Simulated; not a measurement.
All-electron atom: Re V in [Kr] 4d10 4f14 5s1.75 5p6 5d3 6s0.25 (fractional occupations, a model configuration). Calculated with a radial shooting solver on a logarithmic mesh with Libxc functionals: scalar-relativistic Kohn-Sham, r2SCAN, spin-polarised, spherical densities, finite nucleus; open shells are filled with parallel spins first (spin-orbit coupling, left out, can overturn this in heavy ions); meta-GGA in the generalised Kohn-Sham scheme; Fermi nuclear charge, rms radius 5.3698 fm.

Normalised radial functions P(r) = r R(r), r in bohr:

```
   r/bohr * 4f up, o 6s up (the largest magnitude, 1.33, reaches the edge; | marks zero, & curves that meet)
 0.001622                             *o
  0.00218                             *o
 0.002931                             *o
 0.003941                             *o
 0.005341                             * o
 0.007181                             * o
 0.009655                             * o
  0.01298                             *o
  0.01745                             *o
  0.02346                             &
  0.03155                           o *
  0.04241                          o  *
  0.05702                          o  |*
  0.07666                            o| *
   0.1031                             | o *
   0.1386                             |   o   *
   0.1878                             | o           *
   0.2525                           o |                    *
   0.3395                       o     |                         *
   0.4564                           o |                          *
   0.6137                             |    o                 *
    0.825                             |        o      *
    1.109                             |  o     *
    1.491                     o       |   *
    2.005             o               |*
    2.696               o             *
    3.624                      o      *
    4.873                           o *
    6.551                             &
```

4f up: eigenvalue -89.975 eV, 0 radial nodes, <r> = 0.579 bohr, 90 % of the charge inside 0.951 bohr. 6s up: eigenvalue -40.520 eV, 5 radial nodes at r = 0.0214, 0.0854, 0.220, 0.504, 1.21 bohr, <r> = 2.34 bohr, 90 % of the charge inside 3.32 bohr.

Cost: the calculation behind this took 0.25 s on one thread (processor not recorded).
